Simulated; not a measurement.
A set of 12 reactions (substitution), with CCSD(T)/CBS values in kJ/mol:

```csv
reaction,ΔE
`N#CC1CC1` + `[SiH3]S` → `N#CS[SiH3]` + `C1CC1`,37.1
`C[SiH2]C(O)O` + `C[O][SnH2][SH]` → `C[O][SnH2][S]C` + `OC(O)[SiH3]`,58.1
`CNCCN` + H–F → `CNCF` + CH₃NH₂,26.3
`C=NBC` + `[NH2][Al]([OH])[OH]` → `C[NH][Al]([OH])[OH]` + `BN=C`,87.2
`C[CH2][Ga]([CH3])[Cl]` + `N=C=CO` → `CCN=C=CO` + `[CH3][GaH][Cl]`,42.4
`CNCCN` + `N[Si]S` → `CS[Si]N` + `NCCN`,-11.4
`CC1=NC1C` + `CB[TeH]` → `CB[Te]C` + `CC1C=N1`,22.3
`OC(F)B([SiH3])Cl` + `O[SiH2]O` → `O[SiH2]OC(O)F` + `[SiH3]BCl`,15.6
`CC(F)C=N` + `OCF` → `CC(F)OCF` + `C=N`,20.2
`C[O][Ga]([SH])[O]C` + `CC(N)O` → `CNC(C)O` + `C[O][Ga]([OH])[SH]`,-28.5
`CNCCN` + `CB(N)[SiH3]` → `CNB(C)[SiH3]` + `NCCN`,8.7
`CC[O][InH][Cl]` + `CBCO` → `CBCOC` + `C[O][InH][Cl]`,52.0
```

Calculated with an electronic-structure code (gas phase, PBE0-D4/def2-TZVP geometries, no zero-point term in ΔE). CBS: MP2 limit from def2 TZ/QZ plus the TZ coupled-cluster correction, frozen cores. This one scheme is used for every species. DFT in def2-TZVPP. B3LYP here is the variant with VWN-RPA as its local correlation; programs differ in this. def2 core potentials past Kr. For Ga, In, Sn, Te outer-core shells are correlated without core-valence functions, which leaves a few kJ/mol of doubt a bond. Scalar relativity is left out up to krypton. Each species was taken in one conformer, which may not be the lowest.

Task: Give the mean, mean absolute and largest difference (level minus CCSD(T)/CBS, kJ/mol) for: PBE-D4, r2SCAN-D4, PBE0-D4, ωB97M-V, PBE, PBE0, B3LYP, CCSD/def2-TZVPP, CCSD(T)/def2-TZVPP, HF/def2-QZVPP, SCS-MP2/def2-QZVPP, HF/CBS(def2), MP2/CBS(def2), CCSD/CBS(def2). (Estimate.)

Result: Computed: 
```
             level  mean  mean absolute  largest
            PBE-D4  -1.9            4.6    -14.0
         r2SCAN-D4  -1.5            4.7    -16.6
           PBE0-D4  -0.6            3.6     11.4
           ωB97M-V  -1.0            3.9    -12.3
               PBE  -2.3            5.3    -20.5
              PBE0  -1.1            4.6    -14.7
             B3LYP  -3.3            7.2    -28.1
   CCSD/def2-TZVPP  -0.3            3.9      7.1
CCSD(T)/def2-TZVPP  -0.7            2.8     -5.0
     HF/def2-QZVPP  -4.0           12.7    -29.5
SCS-MP2/def2-QZVPP  -1.2            1.6     -4.9
      HF/CBS(def2)  -4.1           12.7    -29.5
     MP2/CBS(def2)   1.2            3.2      8.1
    CCSD/CBS(def2)   0.4            1.3      3.0
```

The largest T1 diagnostic in the set is 0.016, for `BN=C` (customary mark 0.02).

CCSD(T)/CBS is a level of theory with its own doubt, and the functionals carry their triple-zeta basis error, so these figures describe this set and don't rank the functionals.

Wall-clock times of runs on species here (2 to 15 atoms): PBE-D4/def2-TZVPP single point (45 runs), 0.2 to 8 s each on 2 to 4 threads, plus one NVIDIA H100 GPU for 3 of the runs; B97M-V/def2-TZVPP single point (31 runs), 0.45 to 17 s each on 2 to 4 threads, plus one NVIDIA H100 GPU for one of the runs; CCSD(T)/def2-QZVPP single point (5 runs), 0.75 to 84 s each on 2 to 4 threads, plus one NVIDIA H100 GPU for 2 of the runs; PBE0-D4/def2-TZVP vibrational analysis (31 runs), 1.2 s to 4.3 min each on 2 to 4 threads, plus one NVIDIA H100 GPU for one of the runs. They ran on various AMD EPYC, Arm Neoverse and Intel Xeon processors (where recorded). Some hosts and some GPUs were shared with other jobs. The program was a development build.
